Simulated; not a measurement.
Reactions of C₃H₇ClSi, SMILES `C=CC[SiH2]Cl`.

Calculated with an electronic-structure code (gas phase, PBE0-D4/def2-TZVP geometries, no zero-point term in ΔE). CCSD(T)/CBS is the MP2 limit (def2-TZVPP, def2-QZVPP) plus CCSD(T) − MP2 in def2-TZVPP, frozen cores. This one scheme is used for every species, atoms too. For atomizations the MP2-based limit and the directly extrapolated one differ by several kJ/mol either way, and by 10 to 25 for some Ge, Se and Sn compounds, so smaller differences from it don't rank the levels. Functionals use def2-TZVPP. Open shells (•) are unrestricted, without spin–orbit coupling. Spin–orbit coupling would lower the free atoms: a little for C, Cl, Si. For Ge outer-core shells are correlated without core-valence functions, so the limit isn't a true one: a few kJ/mol of doubt a bond, and 10 to 20 or more in all where bonds break to atoms. Scalar relativity is left out up to krypton. Each species was taken in one conformer, which may not be the lowest.

```csv
reaction,PBE-D4 (kcal/mol),MP2/CBS(def2) (kcal/mol),ωB97M-V (kcal/mol),PBE0-D4 (kcal/mol)
`C=CC[SiH2]Cl` + H–F → `C=CC[SiH2]F` + HCl,-6.7,-6.6,-8.6,-6.6
`C=CC[SiH2]Cl` + `CN[Si](Cl)(Cl)Cl` → `Cl[SiH2]N[Si](Cl)(Cl)Cl` + `C=CCC`,-20.9,-24.5,-23.1,-21.9
`C=CC[SiH2]Cl` + H₂ → `C[SiH2]Cl` + `C=C`,-11.3,-11.2,-13.3,-12.4
`C=CC[SiH2]Cl` + `O[SiH](F)S` → `O[SiH](F)S[SiH2]Cl` + `C=CC`,-15.6,-16.1,-15.1,-15.7
`C=CC[SiH2]Cl` → `C[Si@H]1C[C@H]1Cl`,33.7,37.6,37.1,34.6
`C=CC[SiH2]Cl` → `C=C[SiH2]Cl` + `[CH2]` (triplet),108.3,109.6,106.8,106.2
`C=CC[SiH2]Cl` + `CC[NH][GeH3]` → `CC[N]([GeH3])[SiH2]Cl` + `C=CC`,-16.2,-18.8,-17.8,-16.7
`C=CC[SiH2]Cl` → 3 C• + Cl• + 7 H• + Si•,1102.7,1099.9,1090.3,1091.2
`C=CC[SiH2]Cl` + `C=C[SiH2][GeH3]` → `C=C[SiH2][SiH2]Cl` + `C=C[CH2][GeH3]`,7.9,8.6,9.4,8.3
`C=CC[SiH2]Cl` + `BN[SiH2][SiH3]` → `BN(C=C)[SiH2][SiH3]` + `C[SiH2]Cl`,0.2,1.1,1.2,0.6
```

(1) Give the CCSD(T)/CBS values in the same order. (An estimate is asked.)

Largest T1 diagnostic: 0.014, for `BN(C=C)[SiH2][SiH3]`.

## Answers

(1) The program gave: -7.9, -23.9, -12.9, -15.3, 39.0, 106.0, -18.3, 1086.8, 8.2, 1.4 kcal/mol.

Wall-clock times of runs on species here (2 to 16 atoms): CCSD(T)/def2-QZVPP single point (5 runs), 0.15 to 7 s each on 2 threads, plus one NVIDIA H100 GPU for one of the runs; PBE0-D4/def2-TZVP vibrational analysis (19 runs), 0.15 s to 3.5 min each on 2 to 8 threads, plus one NVIDIA H100 GPU for 4 of the runs. They ran on various AMD EPYC, Arm Neoverse and Intel Xeon processors (where recorded). Some hosts and some GPUs were shared, so the times are rough. The program was a development build.
